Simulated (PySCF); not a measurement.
ClZn, doublet, geometry from GFN2-xTB (such geometries of metal compounds can be far from the true shape) (the spin is typed, not shown lowest). Base run: HF/def2-SV(P) (PySCF).

PySCF was given this input:
```python
from pyscf import gto, scf

mol = gto.M(
    atom='''
Zn   -0.00000000   -0.00000000   -0.79897282
Cl    0.00000000    0.00000000    1.40995204
''',
    basis='def2-sv(p)',
    spin=1,
    verbose=4,
)

mf = scf.UHF(mol)
mf.kernel()
mf.analyze()
```

The base run was repeated with changes; each row names its change, and settings that it needs were set with it.

```
change                                                           ΔE vs base (eV)  <S^2>  SCF cycles  dipole (D)
---------------------------------------------------------------  ---------------  -----  ----------  ----------
base                                                                        0.00  0.755          11        4.17
reference = restricted open-shell                                           0.03  0.750          10        4.22
charge = 2; multiplicity = 2; reference = restricted open-shell            23.88  0.750           9           -
charge = 0; multiplicity = 4                                                8.87  3.757          12        3.93
charge = -1; multiplicity = 1                                              -0.40  0.000           9           -
charge = 2; multiplicity = 2                                               23.76  0.757          11           -
charge = 0; multiplicity = 6                                               19.34  8.758          12       10.17
charge = 1; multiplicity = 1                                                8.26  0.000          10           -
charge = 1; multiplicity = 3                                                9.57  2.007          10           -
```

Open shells are given as the SCF converged; they aren't shown to be the lowest states, and a large step between rows can be another state.

All states are at the same geometry, so the differences are vertical. Another spin state of an ion may lie lower. Anions depend strongly on diffuse functions, and one that lies above the neutral species isn't bound at this level. A row whose <S^2> is well above S(S+1) is a mixture of spin states.
